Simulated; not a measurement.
Minus the highest occupied eigenvalue as an estimate of the ionisation energy, Lr20+ to Lr39+. The LB94 potential has the -1/r tail that LDA and GGA lack but no energy functional. Method: non-relativistic Kohn-Sham, LB94 model potential, spin-polarised, spherical densities, point nucleus; open shells are filled with parallel spins first (spin-orbit coupling, left out, can overturn this in heavy ions); relativity is left out, which matters for an element this heavy; computed with a radial shooting solver on a logarithmic mesh with Libxc functionals.

species,configuration,HOMO,-e(HOMO) (eV),<r> (bohr),"IE, NIST (eV)",kind
Lr20+,[Hg] 5f3,6s down,408.02,1.10,459,theory
Lr21+,[Hg] 5f2,6s down,432.53,1.08,487,theory
Lr22+,[Hg] 5f1,6s down,457.45,1.07,510,theory
Lr23+,[Xe] 4f14 5d10 5f1 6s1,6s up,480.42,1.06,540,theory
Lr24+,[Xe] 4f14 5d10 5f1,5f up,565.72,0.704,560,theory
Lr25+,[Xe] 4f14 5d10,5d,756.45,0.646,745,theory
Lr26+,[Xe] 4f14 5d9,5d down,791.34,0.640,779,theory
Lr27+,[Xe] 4f14 5d8,5d down,826.64,0.635,814,theory
Lr28+,[Xe] 4f14 5d7,5d down,862.36,0.630,852,theory
Lr29+,[Xe] 4f14 5d6,5d down,898.52,0.625,888,theory
Lr30+,[Xe] 4f14 5d5,5d up,938.65,0.622,922,theory
Lr31+,[Xe] 4f14 5d4,5d up,975.52,0.617,985,theory
Lr32+,[Xe] 4f14 5d3,5d up,1012.8,0.613,1020,theory
Lr33+,[Xe] 4f14 5d2,5d up,1050.4,0.608,1061,theory
Lr34+,[Xe] 4f14 5d1,5d up,1088.5,0.603,1098,theory
Lr35+,[Xe] 4f14,5p,1255.7,0.584,1280,theory
Lr36+,[Kr] 4d10 4f14 5s2 5p5,5p down,1295.5,0.580,1320,theory
Lr37+,[Kr] 4d10 4f14 5s2 5p4,5p down,1335.7,0.576,1360,theory
Lr38+,[Kr] 4d10 4f14 5s2 5p3,5p up,1378.2,0.575,1410,theory
Lr39+,[Kr] 4d10 4f14 5s2 5p2,5p up,1418.9,0.571,1570,theory

Reference values: NIST Atomic Spectra Database (exp. = measured, semi-emp. = semi-empirical, theory = theoretical value adopted there). Relativity is left out here, which matters for elements this heavy. Open shells are spherical and high-spin; term and fine-structure splittings are not resolved. For the highly charged ions the gap to NIST does not measure LB94 alone. Relativity, which these runs lack, binds the s electron of Lr23+ more strongly by about 4.9 eV (Dirac minus Schroedinger energy of a one-electron ion with the same level; inner penetration adds to it), while NIST minus -e(HOMO) is 59.577 eV. Steps in the NIST column where removal passes from j = l + 1/2 to j = l - 1/2 have no counterpart in these runs.

Timing: 20 timed runs behind this took 0.18 to 0.44 s of wall time each (median 0.25 s), on one thread (processor not recorded).
